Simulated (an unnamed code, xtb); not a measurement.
One start relaxed at several levels (xtb for GFN2-xTB, else the unnamed code in def2-TZVP; the unnamed code runs unrestricted): C2H7Si (intended: SMILES [CH2][SiH2]C), positions of C1 and Si2 exchanged.

```xyz
10

C      0.5016    -0.1571    -0.5320
Si    -0.5396     1.3017    -0.9695
C     -0.0343    -0.8124     1.1723
H     -0.1929     2.0883    -1.6133
H     -1.5419     1.4343    -0.6050
H      0.3312    -1.2396    -1.5181
H      1.9207     0.2262    -0.5131
H      0.4399    -0.2542     1.9760
H      0.2262    -1.8609     1.2963
H     -1.1110    -0.7262     1.3065
```
Charge 0, spin multiplicity 2.

Bonds are judged by distance (1.2 times the sum of covalent radii, 1.32 for bridging hydrogen, 1.5 where pieces are held stiffly; atoms across a flat four-ring of two O, N, S or halogen bridges, and doubly bridged s-block atoms, are not joined).

The multiplicity alone is fixed; the levels may sit in different spatial states.

```json
[
 {"level": "GFN2-xTB", "first stationary point": "minimum", "lowering from it (kcal/mol)": "0.0", "final structure": "CC[SiH2]", "point group": "C1", "C–C bonds (Å)": "1.525", "C–Si bonds (Å)": "1.900", "C–H bonds (Å)": "1.088 to 1.095", "lowest mode (cm⁻¹)": "114", "rough cost (core-s, shared machine)": "-"},
 {"level": "PBE", "first stationary point": "minimum", "lowering from it (kcal/mol)": "0.0", "final structure": "CC[SiH2]", "point group": "C1", "C–C bonds (Å)": "1.534", "C–Si bonds (Å)": "1.896", "C–H bonds (Å)": "1.100 to 1.105", "lowest mode (cm⁻¹)": "135", "rough cost (core-s, shared machine)": "200"},
 {"level": "B3LYP (VWN5)", "first stationary point": "minimum", "lowering from it (kcal/mol)": "0.0", "final structure": "CC[SiH2]", "point group": "C1", "C–C bonds (Å)": "1.534", "C–Si bonds (Å)": "___", "C–H bonds (Å)": "___", "lowest mode (cm⁻¹)": "___", "rough cost (core-s, shared machine)": "300"}
]
```

Problem. Estimate the withheld B3LYP (VWN5) entries.

Solution. 
- B3LYP (VWN5), C–Si bonds (Å): 1.892
- B3LYP (VWN5), C–H bonds (Å): 1.092 to 1.097
- B3LYP (VWN5), lowest mode (cm⁻¹): 141

GFN2-xTB: The intended structure (SMILES [CH2][SiH2]C) lies 17.2 kcal/mol higher at this level.
GFN2-xTB: This xTB method has no spin polarisation; the multiplicity only sets the occupations.
PBE: The intended structure (SMILES [CH2][SiH2]C) lies 1.36 kcal/mol higher at this level.
PBE, B3LYP (VWN5): At the end point <S²> = 0.75.
B3LYP (VWN5): Another start of this set ends 2.06 kcal/mol lower at this level (the intended structure, SMILES [CH2][SiH2]C; C1).
